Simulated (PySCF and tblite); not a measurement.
The numbers below are computed, except where a source is named.
# Dynamics report: rotation

System: C₅H₃F₂OSe (charge -1), numbered as in [O-:1][c:2]1[se:3][cH:4][cH:5][c:6]1[CH:7]([F:8])[F:9].

Motion: rotation about the C6–C7 bond (torsion C2–C6–C7–F8 from -121° to 60°, rising). Geometries: GFN2-xTB; energies: PBE/pcSseg-1 + D3(BJ); zero-point and thermal terms from GFN2-xTB harmonic modes (soft modes blended into free rotors). Rate constants are transition-state-theory values, counting equivalent paths, without tunnelling. (PySCF 2.14 with density fitting, tblite 0.8.)

```tsv
point	symmetry	E(GFN2) kcal/mol	E(DFT) kcal/mol	ZPE change kcal/mol	lowest mode cm⁻¹
start	Cs	0.0	0.0	0.00	54
saddle	C1	5.9	6.7	-0.17	45i
end	Cs	4.0	4.2	-0.07	37
```

```json
{"Electronic barrier": "6.7 kcal/mol", "Barrier with zero-point energy": "6.5 kcal/mol", "ΔH‡ (298 K)": "6.0 kcal/mol", "ΔS‡ (298 K, symmetry apart)": "-3.5 cal/(mol K)", "Paths": "2 equivalent paths", "End point": "a different minimum", "Mean lifetime of the start against this motion at 298 K": "13 ns", "Cost": "120 s on 1 thread of Arm Neoverse V2 (shared host) (rough), peak memory 0.76 GiB, launched as `OMP_NUM_THREADS=1 python ens_run.py task.json out`"}
```

```
T/K  ΔG‡ kcal/mol    k s⁻¹  ΔG kcal/mol  k back s⁻¹
150           6.8      907          4.1     8.4×10⁸
200           6.9  2.7×10⁵          4.1     7.8×10⁹
250           7.0  8.4×10⁶          4.1      3×10¹⁰
298           7.1  7.9×10⁷          4.1    7.5×10¹⁰
350           7.2  4.5×10⁸          4.0    1.5×10¹¹
400           7.4  1.6×10⁹          4.0    2.5×10¹¹
500           7.7  9.3×10⁹          4.0    5.4×10¹¹
```

ΔG and ΔG‡ leave out symmetry numbers and mirror images; rates count paths: 2 out, 2 back.

The ion is treated without a counter-ion. Spin–orbit effects of heavy atoms on shieldings are missing.
